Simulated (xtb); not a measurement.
C₂H₃S (SMILES [CH]1CS1), doublet, geometry from GFN2-xTB. Base run: GFN2-xTB run with xtb.

Geometry (Å):
```xyz
6

C      0.0529    -0.7236    -0.7757
S     -0.0490    -0.0746     0.8086
C     -0.0353     0.7295    -0.8348
H      0.8360    -1.3717    -1.1163
H      0.8272     1.3516    -1.0600
H     -0.9850     1.1775    -1.0984
```
Charge 0, spin multiplicity 2.
All else is at xtb's defaults.
Base energy -8.94679 Eh.

The base run was repeated with changes; each row names its change, and settings that it needs were set with it.

| change | ΔE vs base (kJ/mol) | dipole (D) | G_solv (kcal/mol) | SCF cycles |
|---|---|---|---|---|
| base | 0.00 | 1.77 | - | 11 |
| etemp = 1000 | 0.00 | 1.77 | - | 11 |
| gbsa = thf | -14.82 | 1.94 | -3.67 | 11 |
| acc = 30 | 0.00 | 1.77 | - | 8 |
| acc = 1000 | 0.00 | 1.76 | - | 6 |
| alpb = ether | -14.37 | 1.93 | -3.54 | 11 |
| gbsa = acetonitrile | -13.49 | 1.92 | -3.31 | 11 |
| alpb = thf | -14.80 | 1.93 | -3.65 | 11 |
| alpb = methanol | -12.67 | 1.96 | -3.17 | 11 |

ALPB and GBSA are two models with their own fitted parameters for each solvent, which aren't always the measured dielectric constant.
